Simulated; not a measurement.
Reactions of `COB(N)F`.

Gas-phase electronic energies from the program, PBE0-D4/def2-TZVP geometries. CCSD(T)/CBS is the MP2 limit (def2-TZVPP, def2-QZVPP) plus CCSD(T) − MP2 in def2-TZVPP, frozen cores. This one scheme is used for every species. DFT in def2-TZVPP. B3LYP here is the variant with VWN-RPA as its local correlation; programs differ in this. Elements past krypton have def2 core potentials. For Ge, In outer-core shells are correlated without core-valence functions, which leaves a few kJ/mol of doubt a bond. Scalar relativity is left out up to krypton. One conformer a species, not always the lowest.

```
                                                          reaction  MP2/CBS(def2) (kJ/mol)  ωB97M-V (kJ/mol)  r2SCAN-D4 (kJ/mol)  B3LYP-D4 (kJ/mol)  CCSD(T)/CBS(def2) (kJ/mol)
                                 `COB(N)F` + H–F → `COB(F)F` + NH₃                     -33               -40                 -43                -41                         -37
                                `COB(N)F` + H–F → `NB(F)F` + CH₃OH                     -13               -21                 -23                -21                         -16
`COB(N)F` + `[SH][In]([Cl])[Cl]` → `C[S][In]([Cl])[Cl]` + `NB(O)F`                     -42               -29                 -31                -28                         -34
               `COB(N)F` + `[OH][GeH3]` → `NB(F)[O][GeH3]` + CH₃OH                      -8                -8                  -7                 -8                          -8
                         `COB(N)F` + `O=CO` → `CC(=O)O` + `NB(O)F`                     -84               -77                 -79                -72                         -79
                                `COB(N)F` + HCl → `COB(F)Cl` + NH₃                      15                19                  16                 20                          19
                               `COB(N)F` + HCl → `NB(F)Cl` + CH₃OH                      34                37                  36                 39                          38
```

Largest T1 diagnostic: 0.016, for `O=CO`.

Wall times of runs on species here (2 to 10 atoms): PBE0-D4/def2-TZVPP single point (16 runs), 0.15 to 4.4 s each on 2 to 4 threads; B97M-V/def2-TZVPP single point (14 runs), 0.45 to 12 s each on 2 to 4 threads; CCSD(T)/def2-TZVPP single point (16 runs), 0.25 s to 3.8 min each on 2 to 4 threads, plus one NVIDIA H100 GPU for one of the runs; PBE0-D4/def2-TZVP vibrational analysis (14 runs), 1.2 s to 2.8 min each on 2 to 4 threads. They ran on various AMD EPYC, Arm Neoverse and Intel Xeon processors (where recorded). Some hosts and some GPUs were shared, so the times are rough. The program was a development build.
